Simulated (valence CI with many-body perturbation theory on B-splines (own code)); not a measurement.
## Valence orbitals of Rg¹⁰⁵⁺

Computed by relativistic CI+MBPT: four valence electrons over a frozen Dirac-Fock core [He], a basis of 11 s, 11 p, 10 d, 8 f, 5 g, 2 h functions for each j, with the one-electron correlation potential Σ1 (screened to all orders), the two-electron term Σ2, the three-electron term Σ3, Breit, model QED; selected single and double excitations, second order for the rest, scaled by the run's own slope (own B-spline code, finite nucleus).

No measured spectrum was set against this ion. As an estimate, large intervals hold to a few tenths of a per cent, small ones and those within an open d or f shell to about a per cent. Among the levels kept, up to 1600 cm⁻¹ of a level comes from second order outside the variational space, and about a tenth of that is noise between levels of different J, which matters for small intervals. The start configuration was taken from a lighter ion of the sequence.

These are the spectroscopic orbitals of the CI (the correlating ones are not listed), shaped by the core and the other valence electrons. h is the expectation value of the core's Dirac-Fock operator, without the valence repulsion; Σ1 is computed up to l = 3 at one energy for each symmetry, that of its lowest orbital but kept below the first core excitation, so for empty shells it is not the orbital's own correlation shift; Breit and QED include the response of the core.

| Orbital | h (hartree) | Σ1 (cm⁻¹) | Breit (cm⁻¹) | QED (cm⁻¹) | ⟨r⟩ (bohr) |
| --- | --- | --- | --- | --- | --- |
| 2s1/2 | -1975.2 | -2544 | 576560 | 844253 | 0.04000 |
| 3s1/2 | -824.5 | -709 | 151657 | 234684 | 0.09870 |
| 4s1/2 | -443.3 | -282 | 57285 | 93027 | 0.1860 |
| 5s1/2 | -275.06 | -138 | 27812 | 45600 | 0.3015 |
| 6s1/2 | -186.84 | -77.7 | 15515 | 25567 | 0.4454 |
| 7s1/2 | -135.03 | -47.8 | 9512 | 15722 | 0.6175 |
| 2p1/2 | -1964.4 | -10727 | 1213146 | 206877 | 0.03097 |
| 3p1/2 | -821.84 | -2669 | 295040 | 42896 | 0.09012 |
| 4p1/2 | -442.29 | -1034 | 105800 | 16182 | 0.1777 |
| 5p1/2 | -274.58 | -502 | 50841 | 7793 | 0.2935 |
| 6p1/2 | -186.57 | -280 | 28218 | 4333 | 0.4377 |
| 7p1/2 | -134.87 | -172 | 17252 | 2653 | 0.6101 |
| 2p3/2 | -1551.4 | -2376 | 208560 | 157930 | 0.04336 |
| 3p3/2 | -698.78 | -631 | 64346 | 42225 | 0.1085 |
| 4p3/2 | -391.51 | -255 | 42512 | 17084 | 0.2024 |
| 5p3/2 | -249.12 | -127 | 21528 | 8540 | 0.3248 |
| 6p3/2 | -172.09 | -72.4 | 12343 | 4863 | 0.4755 |
| 7p3/2 | -125.87 | -45.1 | 7720 | 3029 | 0.6543 |
| 3d3/2 | -697.78 | -248 | 7883 | 3832 | 0.09040 |
| 4d3/2 | -391.09 | -115 | 4452 | 2667 | 0.1846 |
| 5d3/2 | -248.91 | -60.6 | 1981 | 1570 | 0.3073 |
| 6d3/2 | -171.97 | -35.5 | 1200 | 965 | 0.4582 |
| 7d3/2 | -125.79 | -22.5 | 774 | 627 | 0.6373 |
| 3d5/2 | -671.74 | -159 | 2127 | 12625 | 0.09571 |
| 4d5/2 | -379.95 | -72.1 | 1226 | 6180 | 0.1912 |
| 5d5/2 | -243.19 | -38.0 | 611 | 3338 | 0.3152 |
| 6d5/2 | -168.67 | -22.3 | 374 | 1980 | 0.4677 |
| 7d5/2 | -123.72 | -14.1 | 243 | 1264 | 0.6483 |
| 4f5/2 | -379.87 | -15.5 | 41.7 | -1175 | 0.1634 |
| 5f5/2 | -243.15 | -9.1 | 35.1 | -531 | 0.2876 |
| 6f5/2 | -168.64 | -5.6 | 18.1 | -283 | 0.4402 |
| 7f5/2 | -123.71 | -3.7 | 12.8 | -169 | 0.6210 |
| 4f7/2 | -374.74 | -13.0 | 12.7 | 1259 | 0.1669 |
| 5f7/2 | -240.51 | -7.5 | 10.7 | 711 | 0.2916 |
| 6f7/2 | -167.11 | -4.6 | 5.5 | 433 | 0.4448 |
| 7f7/2 | -122.74 | -3.0 | 3.9 | 281 | 0.6262 |
| 5g7/2 | -240.5 |  | 0.2 | -415 | 0.2540 |
| 6g7/2 | -167.1 |  | 0.2 | -240 | 0.4072 |
| 7g7/2 | -122.73 |  | 0.1 | -150 | 0.5887 |
| 5g9/2 | -238.96 |  | 0.1 | 331 | 0.2566 |
| 6g9/2 | -166.21 |  | 0.1 | 195 | 0.4101 |
| 7g9/2 | -122.17 |  | 0.0 | 124 | 0.5920 |
| 6h9/2 | -166.21 |  |  |  | 0.3630 |
| 6h11/2 | -165.62 |  |  |  | 0.3651 |

Among the shells of the start configuration 2s2 2p2, Σ1 is largest in size for 2p1/2, where it is 0.0025 % of h.

Lowest root of each symmetry, sizes in configuration state functions:

| J | Parity | Roots | Reference | Variational | Second order | Change by selected CI (cm⁻¹) | Change by second order (cm⁻¹) |
| --- | --- | --- | --- | --- | --- | --- | --- |
| 0 | even | 19 | 58 | 29741 | 40550 | -81054 | 0 |
| 1 | even | 32 | 134 | 31999 | 224870 | -51690 | -275 |
| 2 | even | 33 | 159 | 31999 | 389266 | -52012 | -519 |
| 3 | even | 21 | 128 | 31995 | 436893 | -47196 | -552 |
| 4 | even | 11 | 83 | 31999 | 326229 | -47600 | -354 |
| 5 | even | 5 | 44 | 31997 | 186455 | -25767 | -71 |
| 6 | even | 2 | 17 | 18863 | 109072 | -47405 | -5 |
| 0 | odd | 15 | 52 | 26102 | 30886 | -46242 | -2 |
| 1 | odd | 33 | 133 | 31997 | 218553 | -68016 | -263 |
| 2 | odd | 31 | 152 | 32000 | 386120 | -60186 | -441 |
| 3 | odd | 20 | 125 | 32000 | 451059 | -37273 | -915 |
| 4 | odd | 10 | 84 | 31997 | 326080 | -42289 | -297 |
| 5 | odd | 3 | 47 | 21509 | 129535 | -47444 | -7 |
| 6 | odd | 1 | 22 | 8899 | 47325 | -42040 | -3 |

Cost: the calculation behind this took 1.9 min (wall time) on one thread of Arm Neoverse V1. The host was shared, so the time is rough.
